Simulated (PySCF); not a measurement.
**CH6Cl2O2Si2Zr**

CH6Cl2O2Si2Zr is a molecule, neutral, singlet. The structure was relaxed in the gas phase by PBE0-D3(BJ)/def2-SVP. No frequency run checks that it is a minimum.

SMILES: [Cl][Zr]1([Cl])[O][SiH2]C[SiH2][O]1

Coordinates in Å:
```
O1      1.413   -0.567    0.842
Si2     1.630    0.436   -0.494
C3     -0.030    1.226   -0.895
Si4    -1.535    0.097   -0.856
O5     -1.424   -0.870    0.518
Zr6    -0.061   -1.355    1.776
Cl7    -0.426   -0.161    3.776
Cl8     0.191   -3.693    2.026
H9      2.648    1.467   -0.149
H10     2.107   -0.395   -1.637
H11     0.033    1.688   -1.897
H12    -0.200    2.048   -0.177
H13    -2.795    0.887   -0.780
H14    -1.558   -0.789   -2.056
```

Shieldings: GIAO PBE0/pcSseg-1, def2-SVP on Zr; none for Zr. Shifts are against computed references at the same level: C TMS (σ 184.4 ppm), H TMS (σ 31.27 ppm), Si TMS (σ 352.0 ppm). Core levels by delta-SCF with SCAN, pcX-2 on the ionised atom and pcseg-1 elsewhere (x2c-SVPall past Kr), spin-free X2C (2p3/2 is the spin-free 2p value less a third of a first-order spin-orbit splitting); from the vacuum level, for chosen atoms.

(1) Give the shieldings and core levels atom by atom.

Answers

(1) 
```json
{"atoms": "O1 O5", "bonded to": "1 Si + 1 Zr", "σ (ppm)": "9.5", "δ (ppm)": "-", "core level (eV)": "1s 537.67"}
{"atoms": "Si2 Si4", "bonded to": "1 C + 1 O + 2 H", "σ (ppm)": "360.1", "δ (ppm)": "-8.1", "core level (eV)": "-"}
{"atoms": "C3", "bonded to": "2 Si + 2 H", "σ (ppm)": "182.4", "δ (ppm)": "2.1", "core level (eV)": "-"}
{"atoms": "Cl7", "bonded to": "1 Zr", "σ (ppm)": "551.1", "δ (ppm)": "-", "core level (eV)": "2p3/2 205.32"}
{"atoms": "Cl8", "bonded to": "1 Zr", "σ (ppm)": "541.7", "δ (ppm)": "-", "core level (eV)": "2p3/2 205.29"}
{"atoms": "H9 H13", "bonded to": "1 Si", "σ (ppm)": "26.08", "δ (ppm)": "5.19", "core level (eV)": "-"}
{"atoms": "H10 H14", "bonded to": "1 Si", "σ (ppm)": "26.09", "δ (ppm)": "5.18", "core level (eV)": "-"}
{"atoms": "H11", "bonded to": "1 C", "σ (ppm)": "31.63", "δ (ppm)": "-0.36", "core level (eV)": "-"}
{"atoms": "H12", "bonded to": "1 C", "σ (ppm)": "30.39", "δ (ppm)": "0.88", "core level (eV)": "-"}
```

Values are those of this one static structure; atoms that internal rotation interchanges would show their mean in an NMR spectrum.

Shieldings and excitations lack spin-orbit coupling, which matters at and next to atoms heavier than Zn. Atoms past Kr carry effective core potentials, except in core-level runs.

Of two timed runs behind this (inputs of 14 atoms), the shorter needed 2.1 min of wall time and the longer 3.6 min, on one thread of Intel Xeon at 2.5 GHz. Among them: PBE0/pcSseg-1 Zr:def2-SVP NMR shielding, 2.1 min. The hosts were shared with other jobs, which can slow a run.
